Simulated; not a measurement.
Stretching the B1–H2 bond in BH5O (SMILES B.O) (multiplicity 1 held, fragments rigid). Energies count from the point at 1.199 Å.
Geometry at that point (charge 0, multiplicity 1):
```xyz
7

B      0.8751     0.0707     0.3783
H      1.2551    -1.0667     0.3823
H      1.3918     0.7923    -0.4363
H      0.6617     0.5639     1.4504
O     -0.7315    -0.1139    -0.2325
H     -0.6894    -0.4888    -1.1221
H     -1.1429     0.7573    -0.3059
```

R- and RO- levels are restricted; in cc, def2 and unpolarised 6-31G sets they are followed outwards from rest. Unrestricted levels (U-) break spin symmetry where that is lower. Active spaces are followed from a long bond inwards. Levels need not reach the same state.

Correlated levels freeze the cores.

The values were computed with an electronic-structure code.

Energies in kJ/mol.

| R (Å) | R-HF/cc-pVDZ | U-MP2/cc-pVDZ | U-CCSD/cc-pVDZ | U-CCSD(T)/cc-pVDZ | FIC-MRCISD+Q on CASSCF(2,2)/cc-pVDZ |
|---|---|---|---|---|---|
| 0.959 | 111 | 114 | 115 | 115 | 115 |
| 1.079 | 24 | 25 | 26 | 26 | 26 |
| 1.199 | 0 | 0 | 0 | 0 | 0 |
| 1.319 | 11 | 10 | 9 | 9 | 9 |
| 1.439 | 42 | 40 | 37 | 37 | 37 |
| 1.619 | 104 | 101 | 96 | 94 | 94 |
| 1.799 | 172 | 168 | 159 | 157 | 156 |
| 2.099 | 281 | 296 | 257 | 253 | 251 |
| 2.398 | 376 | 373 | 336 | 329 | 324 |
| 2.758 | 471 | 410 | 399 | 392 | 383 |
| 3.238 | 571 | 427 | 434 | 433 | 423 |
| 3.838 | 664 | 432 | 442 | 443 | 440 |

Doubts at one or more of the structures used: a restricted determinant that unrestricted orbitals would lower (R-HF/cc-pVDZ); a spin-contaminated determinant (U-MP2/cc-pVDZ, U-CCSD/cc-pVDZ, U-CCSD(T)/cc-pVDZ); T1 above 0.05 (U-CCSD/cc-pVDZ, U-CCSD(T)/cc-pVDZ).
